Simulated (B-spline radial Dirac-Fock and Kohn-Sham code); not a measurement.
In the model described below, an M1 (3s) vacancy in the Rf⁵⁺ ion, configuration [Rn] 5f13 (tabulated as the ground configuration, which this calculation does not bear out), lives for 0.032 fs, which corresponds to a natural width of 20.4 eV. Out of 1000 such holes, about 13 decay by emitting a photon, 891 by a Coster-Kronig transition that moves the hole within the M shell, and the rest by ordinary Auger emission. The strongest X-ray line is M1-N2 at 6139.7 eV, with 40 % of the radiative rate. The strongest electron group is M1-M3N7 (its energy is left out as unreliable), with 25 % of the non-radiative rate. The Coster-Kronig yields by final subshell (the deeper hole where both stay in the shell) are M2 0.063, M3 0.598, M4 0.101, M5 0.129. Independent-particle models tend to overestimate Coster-Kronig rates.

Model: independent-particle radiative and Coulomb Auger rates from relativistic LDA hole-state orbitals, with Dirac-Fock energies. Program: an atomic code on a B-spline grid.
